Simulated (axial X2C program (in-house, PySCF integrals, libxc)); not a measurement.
Worked dissociation energy of McO: B3LYP, non-relativistic

Computed with an in-house relativistic program for diatomic molecules. The Hamiltonian is the X2C one with the speed of light multiplied by 100, which is the non-relativistic limit. Basis: Mc dyall-v2z [11s10p9d5f], O dyall-v2z [5s5p1d] (cores contracted in-house); Gaussian nuclei, density fitting, unrestricted open shells. Masses: Mc 290 u (mass number), O 15.995 u.

Molecular state: M_S = 1/2, Λ = 1 (beyond evenly filled blocks: π+α).

| Quantity | Value |
| --- | --- |
| E(Mc) (2M_S = 3, M_L = 0) | -43587.579959 hartree |
| E(O) (2M_S = 2, M_L = 0) | -75.095744 hartree |
| E(McO) at Re | -43662.801407 hartree |
| ωe | 707.3 cm⁻¹ |
| ωexe | 3.06 cm⁻¹ |

Problem. Work out De and D0.

Solution. De = -43587.579959 + (-75.095744) − (-43662.801407) = 0.12570 hartree = 3.421 eV. The zero-point energy is ωe/2 − ωexe/4 = 353 cm⁻¹ = 0.044 eV, so D0 = 3.377 eV.

The state is a single determinant with fixed occupations, the lowest that a limited PBE0 search found. Dissociation energies refer to the lowest single-determinant-based atoms at the same level and basis. Without a current term, density functionals place determinants with orbital angular momentum somewhat too high. The determinant is spin-polarised beyond a pure state at some levels (its spin-free form has ⟨S²⟩ too high), which makes Re and μ there less reliable.

Each atomic determinant is the lowest at this level and need not be a pure term. Totals compare only within one Hamiltonian and basis.

A run of the calculation behind this (2 atoms in its input) took 6.2 s (wall time) on one thread of Intel Xeon at 2.3 GHz. The host was shared, so the time is rough.
